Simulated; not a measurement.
Species: neutral roentgenium. Configuration: [Rn] 5f14 6d10 7s1 (a chosen configuration; the ground configuration is not known). Method: scalar-relativistic Kohn-Sham, SCAN, spin-unpolarised, spherical densities, finite nucleus; meta-GGA in the generalised Kohn-Sham scheme; Fermi nuclear charge, rms radius 6.05 fm (estimated from 0.836 A^(1/3) + 0.57 fm); computed with a radial shooting solver on a logarithmic mesh with Libxc functionals.

X-ray form factor f0, the Fourier transform of the density (f0(0) = 111):

sin(theta)/lambda (1/angstrom),f0 (electrons)
0.05,109.608
0.1,105.889
0.15,100.834
0.2,95.342
0.25,89.943
0.3,84.866
0.4,75.865
0.5,68.267
0.6,61.829
0.8,51.637
1,44.106
1.25,37.291
1.5,32.243
2,24.472

The calculation behind this took 0.24 s (wall time) on one thread (processor not recorded).
